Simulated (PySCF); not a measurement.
Isomers of C5H3F3O, one GFN2-xTB conformer each. Single-point energies are computed at CAM-B3LYP/def2-SVPD (PySCF, gas phase, no added dispersion term), electronic only.

```
            SMILES  GFN2-xTB relative energy (kcal/mol)
C=CC(=O)C(F)=C(F)F                                  4.2
 CC(=O)C#CC(F)(F)F                                  1.3
 CC#CC(=O)C(F)(F)F                                  0.0
```

Conformers: `[CH2:1]=[CH:2][C:3](=[O:4])[C:5]([F:6])=[C:7]([F:8])[F:9]` with C1–C2–C3–O4 0°, C2–C3–C5–F6 0°.

Task: What does CAM-B3LYP/def2-SVPD give for the same structures?

Result: 
| SMILES | CAM-B3LYP/def2-SVPD E (Eh) | CAM-B3LYP/def2-SVPD (kcal/mol) | GFN2-xTB (kcal/mol) | point group |
| --- | --- | --- | --- | --- |
| CC#CC(=O)C(F)(F)F | -566.43242 | 0.0 | 0.0 | near Cs |
| C=CC(=O)C(F)=C(F)F | -566.42851 | 2.5 | 4.2 | Cs |
| CC(=O)C#CC(F)(F)F | -566.42848 | 2.5 | 1.3 | Cs |

Both levels put the same isomer lowest; measured from each level's own lowest isomer, the values differ by up to 1.7 kcal/mol (C=CC(=O)C(F)=C(F)F: 4.2 against 2.5). Neighbours under 2.5 kcal/mol apart (CC#CC(=O)C(F)(F)F and C=CC(=O)C(F)=C(F)F; C=CC(=O)C(F)=C(F)F and CC(=O)C#CC(F)(F)F) can change places with a better method, another conformer or zero-point energy.

Task: Which frontier levels, dipoles and rotational constants go with these structures?

Result: 
```tsv
SMILES	HOMO (eV, CAM-B3LYP/def2-SVPD)	LUMO (eV)	dipole (D)	A, B, C (MHz)
CC#CC(=O)C(F)(F)F	-10.16	-1.47	4.82	2886, 1003, 860.3
C=CC(=O)C(F)=C(F)F	-9.45	-1.57	2.28	3310, 1053, 799.0
CC(=O)C#CC(F)(F)F	-10.04	-1.42	2.94	3659, 698.9, 656.5
```

Timing: 3 timed runs behind this (TDDFT CAM-B3LYP/def2-SVPD; inputs of 12 atoms) took 1.7 to 3 min of wall time each, on one thread of Intel Xeon at 2.5 GHz (where recorded). Some hosts were shared, so the times are rough.
